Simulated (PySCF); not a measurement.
[Lr(CO)]3+ at several levels of theory

Computed with PySCF 2.14.0 (density fitting, no spin-orbit coupling) at the geometry relaxed with PBE0:

```xyz
3
[Lr(CO)]3+ (singlet)
Lr    0.0000    0.0000   -0.3723
C     0.0000    0.0000    2.1048
O     0.0000    0.0000    3.2150
```

```csv
level,basis,state,HOMO (eV),gap (eV),charge on Lr1 (e),population of f-type functions on Lr1 (core shells left out),dipole about the centre of mass (D),largest force component (eV/Å)
PBE0,"Lr Stuttgart RSC 1997 with ECP60, C def2-SVP, O def2-SVP",singlet,-29.50,7.52,2.65,14.00,1.19,0.00
PBE0,"Lr Stuttgart RSC 1997 with ECP60, C def2-TZVP, O def2-TZVP",singlet,-29.34,7.37,2.63,14.00,1.28,0.65
```

Charges are Mulliken's, which hang on the basis. The relaxation used the grid (50, 194), these runs (75, 302) or, all-electron (x2c bases, spin-free X2C Hamiltonian), (99, 590).

Question: A further run in the first row's basis gives HOMO (eV) -27.85, gap (eV) 4.65, charge on Lr1 (e) 2.57, population of f-type functions on Lr1 (core shells left out) 14.00, dipole about the centre of mass (D) 1.72, largest force component (eV/Å) 2.30. Which level was it?
A. wB97X
B. BLYP

Answer: B. The others give HOMO -31.95 eV (wB97X).

In the first row's basis the gap widens with exact exchange: 4.6 eV for BLYP (none); 7.5 eV for PBE0 (a fixed share); 12.6 eV for wB97X (rising or full at long range).

No other spin state of this charge was computed.

Timing: 4 timed runs behind this (inputs of 3 atoms) needed 7.5 to 26 s of wall time each, on 2 threads of Arm Neoverse V1. The hosts were shared, so the times are rough.
